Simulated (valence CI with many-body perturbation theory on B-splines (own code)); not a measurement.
The numbers below are computed, except where a source is named.
**Level structure of Lv CX**

Level of theory: valence CI with perturbative core correlation (CI+MBPT): five valence electrons over a frozen Dirac-Fock core [He], radial functions for each j: 11 s, 11 p, 10 d, 8 f, 5 g, 2 h, with the one-electron correlation potential Σ1 (screened to all orders), the two-electron term Σ2, the three-electron term Σ3, Breit, model QED; selected single and double excitations, second order for the rest, scaled by the run's own slope (own B-spline code, finite nucleus).

No measured spectrum was set against this ion. As an estimate, large intervals hold to a few tenths of a per cent, small ones and those within an open d or f shell to about a per cent. Among the levels kept, up to 5200 cm⁻¹ of a level comes from second order outside the variational space, and about a tenth of that is noise between levels of different J, which matters for small intervals. The start configuration was taken from a lighter ion of the sequence.

Levels 1 to 45 of 107, with energies above the lowest level, (2s^2 2p1/2^2 2p3/2) J=3/2. "Leading %" is the weight of the configuration and term that name the level; weights of strongly mixed levels are sums over their largest components and can fall short. In the jj column 3d3/2^4 stands for four electrons in 3d with j = 3/2.

```csv
No.,Configuration,Term,J,E (eV),Leading %,g,Leading jj
1,2s²2p³,²P°,3/2,0,50,1.244,2s^2 2p1/2^2 2p3/2 (100 %)
2,2s²2p³,⁴S°,3/2,13661,56,1.387,2s^2 2p1/2 2p3/2^2 (100 %)
3,2s²2p³,²D°,5/2,13669,100,1.094,2s^2 2p1/2 2p3/2^2 (100 %)
4,2s²2p³,²P°,1/2,13793,100,0.508,2s^2 2p1/2 2p3/2^2 (100 %)
5,2s2p⁴,⁴P,5/2,14228,67,1.366,2s 2p1/2^2 2p3/2^2 (100 %)
6,2s2p⁴,²S,1/2,14444,66,1.860,2s 2p1/2^2 2p3/2^2 (100 %)
7,2s2p⁴,²P,3/2,14449,55,1.119,2s 2p1/2^2 2p3/2^2 (100 %)
8,2s²2p²3s,⁴P,1/2,20007,45,1.943,2s^2 2p1/2^2 3s (100 %)
9,2s²2p²3p,²P°,1/2,20182,48,0.602,2s^2 2p1/2^2 3p1/2 (100 %)
10,2s²2p²3p,²P°,3/2,24213,37,1.294,2s^2 2p1/2^2 3p3/2 (100 %)
11,2s²2p²3d,²D,3/2,24362,44,0.758,2s^2 2p1/2^2 3d3/2 (100 %)
12,2s²2p²3d,²D,5/2,25128,38,1.163,2s^2 2p1/2^2 3d5/2 (100 %)
13,2s²2p³,²P°,3/2,27562,50,1.238,2s^2 2p3/2^3 (99 %)
14,2s2p⁴,⁴P,3/2,27996,88,1.550,2s 2p1/2 2p3/2^3 (100 %)
15,2s2p⁴,²D,5/2,28025,67,1.214,2s 2p1/2 2p3/2^3 (100 %)
16,2s2p⁴,²D,3/2,28190,59,0.915,2s 2p1/2 2p3/2^3 (100 %)
17,2s2p⁴,²P,1/2,28196,66,1.287,2s 2p1/2 2p3/2^3 (100 %)
18,2p⁵,²P°,3/2,28835,99,1.241,2p1/2^2 2p3/2^3 (99 %)
19,2s²2p²4s,⁴P,1/2,31137,45,1.970,2s^2 2p1/2^2 4s (100 %)
20,2s²2p²4p,²P°,1/2,31201,48,0.632,2s^2 2p1/2^2 4p1/2 (100 %)
21,2s²2p²4p,²P°,3/2,32855,37,1.311,2s^2 2p1/2^2 4p3/2 (100 %)
22,2s²2p²4d,²D,3/2,32914,44,0.776,2s^2 2p1/2^2 4d3/2 (100 %)
23,2s²2p²4d,²D,5/2,33242,38,1.179,2s^2 2p1/2^2 4d5/2 (100 %)
24,2s²2p²4f,²F°,5/2,33262,43,0.835,2s^2 2p1/2^2 4f5/2 (100 %)
25,2s²2p²4f,²F°,7/2,33408,39,1.123,2s^2 2p1/2^2 4f7/2 (100 %)
26,2s²2p²3s,⁴P,3/2,33731,88,1.605,2s^2 2p1/2 2p3/2 3s (100 %)
27,2s²2p²3s,²D,5/2,33737,66,1.235,2s^2 2p1/2 2p3/2 3s (100 %)
28,2s²2p²3s,²P,1/2,33750,67,1.250,2s^2 2p1/2 2p3/2 3s (100 %)
29,2s²2p²3s,²D,3/2,33755,64,0.872,2s^2 2p1/2 2p3/2 3s (100 %)
30,2s²2p²3p,⁴P°,1/2,33891,50,1.695,2s^2 2p1/2 2p3/2 3p1/2 (100 %)
31,2s²2p²3p,⁴D°,3/2,33892,51,1.059,2s^2 2p1/2 2p3/2 3p1/2 (100 %)
32,2s²2p²3p,²F°,5/2,33893,51,0.968,2s^2 2p1/2 2p3/2 3p1/2 (100 %)
33,2s²2p²3p,²P°,3/2,34031,43,1.241,2s^2 2p1/2 2p3/2 3p1/2 (97 %)
34,2s2p³3s,⁴P°,5/2,34229,50,1.507,2s 2p1/2^2 2p3/2 3s (100 %)
35,2s2p³3s,²P°,3/2,34299,34,1.339,2s 2p1/2^2 2p3/2 3s (98 %)
36,2s2p³3p,²D,5/2,34412,28,1.240,2s 2p1/2^2 2p3/2 3p1/2 (100 %)
37,2s2p³3p,⁴P,3/2,34424,30,1.561,2s 2p1/2^2 2p3/2 3p1/2 (100 %)
38,2s2p³3s,²P°,1/2,34426,44,0.798,2s 2p1/2^2 2p3/2 3s (100 %)
39,2s2p³3s,²P°,3/2,34459,42,1.320,2s 2p1/2^2 2p3/2 3s (99 %)
40,2s2p³3p,²P,1/2,34594,37,1.243,2s 2p1/2^2 2p3/2 3p1/2 (100 %)
41,2s2p³3p,²D,3/2,34595,37,0.920,2s 2p1/2^2 2p3/2 3p1/2 (100 %)
42,2s²2p²5s,⁴P,1/2,35993,45,1.983,2s^2 2p1/2^2 5s (100 %)
43,2s²2p²5p,²P°,1/2,36024,48,0.645,2s^2 2p1/2^2 5p1/2 (100 %)
44,2s²2p²5p,²P°,3/2,36849,37,1.320,2s^2 2p1/2^2 5p3/2 (100 %)
45,2s²2p²5d,²D,3/2,36874,44,0.785,2s^2 2p1/2^2 5d3/2 (100 %)
```

The ionisation energy to 2s²2p² ³P0 of the next ion comes out as 43805 eV. All 107 levels together are meant to be complete up to 40292 eV.

The calculation behind this took 72 s (wall time) on one thread of Arm Neoverse V1. The host was shared with other jobs, which can slow a run.
